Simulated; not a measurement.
Geometry (Å), basis def2-TZVPD:
```xyz
3

Sn     0.00000     0.00000     0.00000
O      0.00000     0.00000    -1.81396
O      0.00000     0.00000     1.81396
```

Output of a run of the program:

```
Functional definition: wB97X-V
integrals: 0.07 GiB planned
832 factors; their error is unknown
integrals: 0.10 GiB planned
227 factors; integrals over basis functions are off by at most 1.8e-5 eV
mean field: 0.85 GiB planned
mean field evaluation 1: about -9921.4291 eV, gradient 2.5e1 eV
mean field evaluation 2: about -9917.2324 eV, gradient 4.5e1 eV
mean field evaluation 4: about -9924.2043 eV, gradient 8.5e-1 eV
mean field evaluation 8: about -9924.2681 eV, gradient 1.2e-1 eV
mean field evaluation 16: about -9924.2684 eV, gradient 1.0e-4 eV
mean field -9924.26842661 eV, -364.7101377673 hartree, gradient 3.4e-5 eV, S^2 0.757328; 1 other end points of the search recorded, 0 dependent functions left out
reference -9924.26842829 eV, -364.7101378289 hartree; 20, 19 occupied and 116, 117 virtual orbitals, 832 factors
Total energy: -9924.26842829 eV, -364.7101378289 hartree
```

### Question
Write an input that produces this run.

### Answer
This is not unique; one that fits is 
Input:
```yaml
crystal:
  periodic: [false, false, false]
  atoms:
    - {symbol: Sn, position_ang: [0.00000000, 0.00000000, 0.00000000]}
    - {symbol: O, position_ang: [-0.00000000, -0.00000000, -1.81395677]}
    - {symbol: O, position_ang: [0.00000000, 0.00000000, 1.81395677]}
basis:
  gaussian:
    orbitals: def2-TZVPD
hamiltonian:
  xc: {name: wB97X-V}
total_charge: -1
magnetization: {spin_polarized: true, initial_magnetization: 1}
```

This state (charge -1, doublet) is run at the relaxed geometry of the species with charge 0 and multiplicity 1.
